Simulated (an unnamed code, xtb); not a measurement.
F2GaNSi+: where a starting geometry ends

The starting geometry of this gas-phase doublet has its atoms placed at random.

```yaml
atoms:
  - { symbol: F, position_ang: [-1.4274, 1.0913, -0.4102] }
  - { symbol: F, position_ang: [1.1388, 0.1682, 0.7557] }
  - { symbol: Ga, position_ang: [0.6644, 1.6707, 0.6623] }
  - { symbol: N, position_ang: [0.6796, 0.6755, -0.9097] }
  - { symbol: Si, position_ang: [-0.9160, -0.8024, -1.2045] }
```

Question: Guess where an optimisation with r2SCAN-D4/def2-SVP ends from this start.

Answer: It ends as a structure given below by its coordinates. Contacts that open: F2–Ga3 (1.58 → 3.85 Å). Contacts that close: F1–Si5 (2.12 → 1.57 Å), F2–Si5 (3.00 → 1.58 Å), N4–Si5 (2.19 → 1.62 Å).

The energy falls by 8.00 eV over 20 steps:

```json
{"step": "1", "E − E(last) (eV)": "8.002"}
{"step": "3", "E − E(last) (eV)": "4.244"}
{"step": "5", "E − E(last) (eV)": "3.948"}
{"step": "7", "E − E(last) (eV)": "3.583"}
{"step": "9", "E − E(last) (eV)": "2.776"}
{"step": "12", "E − E(last) (eV)": "1.732"}
{"step": "14", "E − E(last) (eV)": "1.072"}
{"step": "16", "E − E(last) (eV)": "0.215"}
{"step": "18", "E − E(last) (eV)": "0.002"}
{"step": "20", "E − E(last) (eV)": "0.000"}
```

Final geometry (Å):

```xyz
5

F    -1.8593   -0.1864   -0.6555
F    -0.0594   -0.6448    1.1407
Ga    2.0494    2.0724   -0.5944
N     0.4422    1.3517   -0.8672
Si   -0.4334    0.2104   -0.1300
```

From the same start GFN2-xTB ends elsewhere, in pieces: FNSi + FGa.

From so rough a start the end depends on the optimiser's path, so another program may land elsewhere. The end wasn't checked by frequencies. Open shells are spin-unrestricted. Run with the unnamed code, 2.3 min on 2 threads of Intel(R) Xeon(R) 6975P-C (Granite Rapids), with other jobs on the host.
